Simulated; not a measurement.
The numbers below are computed, except where a source is named.
Task: The table gives one normalised radial function P(r) = r R(r) of Lr32+ in [Xe] 4f14 5d3 (r in bohr). Code: a radial shooting solver on a logarithmic mesh with Libxc functionals. Model: non-relativistic Kohn-Sham, LB94 model potential, spin-polarised, spherical densities, point nucleus; open shells are filled with parallel spins first (spin-orbit coupling, left out, can overturn this in heavy ions); relativity is left out, which matters for an element this heavy.

| r | P |
|---|---|
| 0.0007237 | 0.0016 |
| 0.0008291 | 0.0021 |
| 0.0009424 | 0.0028 |
| 0.001071 | 0.0035 |
| 0.001227 | 0.0046 |
| 0.001395 | 0.0059 |
| 0.001598 | 0.0076 |
| 0.001816 | 0.0098 |
| 0.002081 | 0.0126 |
| 0.002365 | 0.0161 |
| 0.002688 | 0.0204 |
| 0.003079 | 0.0263 |
| 0.0035 | 0.0332 |
| 0.004009 | 0.0424 |
| 0.004557 | 0.0533 |
| 0.005179 | 0.0666 |
| 0.005934 | 0.0839 |
| 0.006744 | 0.1038 |
| 0.007726 | 0.1293 |
| 0.008781 | 0.1578 |
| 0.009981 | 0.1909 |
| 0.01143 | 0.2313 |
| 0.013 | 0.2739 |
| 0.01489 | 0.3231 |
| 0.01692 | 0.3713 |
| 0.01939 | 0.4215 |
| 0.02204 | 0.4639 |
| 0.02504 | 0.4963 |
| 0.02869 | 0.5125 |
| 0.03261 | 0.5028 |
| 0.03736 | 0.4573 |
| 0.04246 | 0.3746 |
| 0.04826 | 0.2495 |
| 0.05529 | 0.0722 |
| 0.06284 | -0.1263 |
| 0.072 | -0.3487 |
| 0.08183 | -0.5381 |
| 0.09375 | -0.6763 |
| 0.1066 | -0.7075 |
| 0.1211 | -0.6131 |
| 0.1387 | -0.3660 |
| 0.1577 | -0.0192 |
| 0.1807 | 0.4031 |
| 0.2053 | 0.7581 |
| 0.2334 | 0.9719 |
| 0.2674 | 0.9560 |
| 0.3039 | 0.6795 |
| 0.3482 | 0.1490 |
| 0.3957 | -0.4649 |
| 0.4497 | -1.0444 |
| 0.5152 | -1.4713 |
| 0.5856 | -1.6115 |
| 0.6709 | -1.4837 |
| 0.7625 | -1.1805 |
| 0.8736 | -0.7897 |
| 0.9929 | -0.4621 |
| 1.128 | -0.2291 |
| 1.293 | -0.0890 |
| 1.469 | -0.0296 |
| 1.684 | -0.0072 |
| 1.913 | -0.0014 |

Which n and l does it have? It may be an empty orbital.

Result: n = 5, l = 1: the number of nodes gives n - l - 1 = 3, the rise at small r (about r^(l+1)) gives l, and the extent must fit the shell. The curve is that of 5p down; the table hardly tells the two spins apart. 5p down: eigenvalue -1137.9 eV, 3 radial nodes at r = 0.0580, 0.159, 0.360 bohr, <r> = 0.594 bohr, 90 % of the charge inside 0.829 bohr.

Cost: the calculation behind this took 0.42 s of wall time on one thread (processor not recorded).
